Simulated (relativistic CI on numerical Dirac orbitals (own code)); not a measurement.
Sg⁸⁹⁺: sensitivity of the levels to the model

Base calculation: Dirac-Coulomb-Breit CI, KLI orbitals optimised for each configuration, QED by a radiative potential, unscaled Slater integrals.

CI space (outside the closed core [Ne]): 3s2.3p5, 3s2.3p4.3d, 3s.3p6, 3s.3p5.3d, 3s.3p4.3d2, 3p6.3d, 3s2.3p4.4s, 3s2.3p3.3d.4p, 3s2.3p4.4p, 3s.3p4.3d.4s, 3p6.4s, 3s2.3p4.4d, 3s2.3p3.3d.4s, 3s2.3p2.3d2.4s, 3s.3p3.3d2.4s, 3s2.3p2.3d.4s2, 3s2.3p2.3d.4s.4p, 3s2.3p2.3d.4s.4d. Double excitations out of closed p, d and f shells are left out; levels of such configurations are missing from the list, as are those of other unlisted configurations, and high levels can miss mixing partners.

The lowest level and the first level of each name with at least 55 % of one term (blank where a level has no safe partner in the second run):

| Level | Base (eV) | Shift (eV) |
| --- | --- | --- |
| 3s2.3p5 2P°_3/2 | 0.00 | 0.00 |
| 3s2.3p4.3d 4F_9/2 | 791.34 | +4.15 |
| 3s2.3p4.3d 2P_1/2 | 808.04 | +4.17 |
| 3s2.3p4.3d 2D_5/2 | 839.66 | +4.17 |
| 3s2.3p5 2P°_1/2 | 2158.63 | +0.51 |
| 3s2.3p4.3d 4D_1/2 | 2517.24 | +7.91 |
| 3s2.3p4.3d 2G_7/2 | 2537.90 | +5.45 |
| 3s.3p5.3d 4P°_1/2 | 2879.01 | +21.15 |
| 3s2.3p4.3d 2G_9/2 | 2953.13 | +4.62 |
| 3s.3p5.3d 2P°_1/2 | 2958.72 | +21.11 |
| 3s.3p5.3d 2F°_5/2 | 2959.81 | +21.15 |
| 3s.3p5.3d 2D°_3/2 | 2966.29 | +21.15 |
| 3s.3p5.3d 4F°_9/2 | 3296.11 | +20.34 |
| 3s.3p4.3d2 4F_3/2 | 3316.50 | +25.95 |

At this charge energies of transitions that change n are usually good to better than 1 %, and those within a shell (Δn = 0) to a few per cent.

One thing was changed in a second run, which moved the levels as shown. Which?
A. configuration mixing switched off
B. QED terms removed
C. P86 correlation estimate
D. Breit term removed

B. QED terms removed. QED shifts follow the density of s (and p1/2) electrons at the nucleus, so configurations move by their count of such electrons; where none moves, the smaller shifts of p3/2 electrons and of j = l + 1/2 against j = l − 1/2 set the pattern.

LS names give the leading component of a level, which can be under half, so a name can repeat, a term be missing and a line seem to break the LS rules.

Of two timed runs behind this, the shorter needed 0.73 s of wall time and the longer 0.9 s, on one thread of Intel Xeon 6975P-C (Granite Rapids). The hosts were shared, so the times are rough.
